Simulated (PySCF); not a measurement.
# A small calculation by hand: oscillator strength and radiative lifetime

Ga2(mu-NH2)2(Me)4 (C₄H₁₆Ga₂N₂), SMILES [CH3][Ga]([CH3])[NH2].[CH3][Ga]([CH3])[NH2] (of the two monomers; the molecule is their bridged dimer), neutral, multiplicity 1.

Geometry optimised at B3LYP-D3(BJ)/def2-SVP. The isomer is the one that the SMILES or the coordinates give; other isomers of the formula were not compared. One conformer was computed; it need not be the lowest.

TDA-LC-ωPBE/def2-SVP (PySCF) puts the first singlet state with f over 0.02 at 8.09 eV (vertical), with the transition dipole (0.000, 0.000, -1.285) in atomic units.

### Question
Find the oscillator strength, the wavelength and the radiative lifetime that this transition would have in vacuum if emission retraced absorption.

### Answer

|μ|² = 1.6512 au, so |μ| = 3.27 D. ΔE = 8.09/27.211 = 0.2973 hartree. f = (2/3) ΔE |μ|² = 0.327 (the program prints 0.327).
λ = 1239.84/8.09 = 153 nm; ν = 65250 cm⁻¹.
Einstein's coefficient A = 0.6670 ν² f s⁻¹ (ν in cm⁻¹) = 9.3e8 s⁻¹, so τ = 1/A = 1.1 ns. This state is S2; the lower singlet has f = 0.000. The figure is the radiative limit of this one transition; relaxation, internal conversion, crossing to triplets and a medium change what is measured.
